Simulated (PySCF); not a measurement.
Compound: C₆H₇O (doublet state).
Z-matrix (Å and degrees, GFN2-xTB geometry), rows numbered from 1:
```
C 
C   1  1.5303
C   2  1.4869  1  114.05
C   3  1.3699  2  110.59  1   123.07
C   4  1.3937  3  110.68  2    -0.66
C   5  1.4425  4  109.64  3    -0.32
O   6  1.2171  2  125.24  1    55.81
H   1  1.0876  2  110.14  3   -54.54
H   1  1.0874  2  110.80  3    65.97
H   1  1.0867  2  109.32  3  -173.80
H   2  1.0960  1  108.41  3  -123.95
H   3  1.0752  2  123.23  1   -55.56
H   4  1.0769  3  124.87  2   179.60
H   5  1.0745  4  126.38  3   179.23
```

Identity: `C[C@H]1C=C[CH]C1=O` [radical].

Level of theory: UKS B3LYP, pcH-1 on C H O, non-relativistic, mean-field spin-orbit, GIAO (PySCF 2.14.0). Isolated species at its GFN2-xTB geometry, gas phase. Couplings are sensitive to structure, and on GFN2-xTB geometries they can be far from those on DFT ones. The SCF solution wasn't tested for stability. ⟨S²⟩ is 0.775 where a pure state has 0.75.

Task: What is the g tensor, term by term?

Result: 
```
                    Δg (ppm)     1     2     3
relativistic mass correction  -177  -177  -177
            gauge correction    -6    33    36
   orbital Zeeman/spin–orbit     1  1517  3470
                       total  -182  1373  3328
```

So g = 2.00214, 2.00369, 2.00565 and g_iso = 2.00383; the tensor is rhombic: the two nearest values differ by 44 % of g3 − g1. Axes: g2 points within 6° of the C3–C4 bond and g3 points within 7° of the C6–O7 bond.

Task: What are the electron Larmor frequencies g μB B/h along the three axes at 3350 mT?

Result: 93.8750, 93.9480, 94.0396 GHz for g1, g2 and g3, a range of 164.6 MHz.

Task: At 9.524 GHz, how far is the centre of the isotropic spectrum from where a free electron (g = 2.002319) resonates?

Result: B = hν/(g μB) with μB/h = 13.99624 MHz/mT gives 339.84 mT for the free electron and 339.58 mT at g_iso, 0.26 mT lower.

Task: In a frozen sample, at which fields do the three g values resonate at 9.5, 34, 94 and 263 GHz (hyperfine left aside), and which band first spreads them over more than twice a line width of 1.0 mT?

Result: 
```
band    GHz  B(g3) mT  B(g2) mT  B(g1) mT  spread mT
   X    9.5    338.42    338.75    339.01       0.59
   Q   34.0   1211.19   1212.37   1213.32       2.12
   W   94.0   3348.59   3351.86   3354.46       5.87
   J  263.0   9368.92   9378.06   9385.35      16.43
```

The spread grows in proportion to the frequency. Q band is the first where it exceeds 2.0 mT.

The Mulliken spin populations are largest on C3 (+0.58), C5 (+0.55), O7 (+0.21) and C4 (-0.21). Three atoms exceed +0.15. The positive populations add up to 1.36 and the negative ones to -0.36, together 2S = 1. The angles at C3 add up to 360.0°, so it is planar.

The HOMO–LUMO gaps are 5.12 eV among the α and 3.50 eV among the β orbitals.

On one thread of an Arm Neoverse V2 (shared host), this took 40 s (with the writing of density and orbital grids) and 0.92 GiB of memory at its peak.
